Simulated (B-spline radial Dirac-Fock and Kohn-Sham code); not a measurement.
## Auger decay of the 4d5/2 hole in Rn⁷⁺

System: radon as Rn⁷⁺, [Xe] 4f14 5d10 6s1.

Calculated with an atomic code on a B-spline grid, using one-electron (LDA, Dirac) transition rates at Dirac-Fock energies. Kinetic energies are configuration averages from the vacuum level; the two-hole energies are estimated from single-hole states.

| transition | kinetic energy (eV) | width (meV) | share (%) |
| --- | --- | --- | --- |
| N5-N6O2 | 21.48 | 51.9 | 1.1 |
| N5-N7O2 | 28.09 | 752 | 15.4 |
| N5-N6O3 | 55.74 | 103 | 2.1 |
| N5-N7O3 | 62.64 | 742 | 15.2 |
| N5-O1O3 | – | 24.1 | 0.5 |
| N5-O2O3 | 128.9 | 23.8 | 0.5 |
| N5-N6O4 | 139.6 | 43.8 | 0.9 |
| N5-N6O5 | 144.4 | 663 | 13.6 |
| N5-N7O4 | 146.2 | 663 | 13.6 |
| N5-N7O5 | 151.3 | 1230 | 25.2 |
| N5-O1O4 | – | 20.7 | 0.4 |
| N5-O1O5 | – | 89.9 | 1.8 |
| N5-N7P1 | 193.5 | 74.7 | 1.5 |
| N5-O2O5 | 216.0 | 66.9 | 1.4 |
| N5-O3O5 | 250.7 | 91.0 | 1.9 |
| N5-O4O5 | 331.7 | 84.6 | 1.7 |
| N5-O5O5 | 336.6 | 95.1 | 1.9 |

A dash stands for an energy that rests on an unreliable hole state.

Coster-Kronig rates are the weakest part of this model and often come out 1.5 to 2.5 times too large. The listed channels hold 99 % of the non-radiative rate. Summed by principal shells, of 4.88 eV in all: NNO 87.0 %, NOO 11.1 %, NNP 1.7 %.
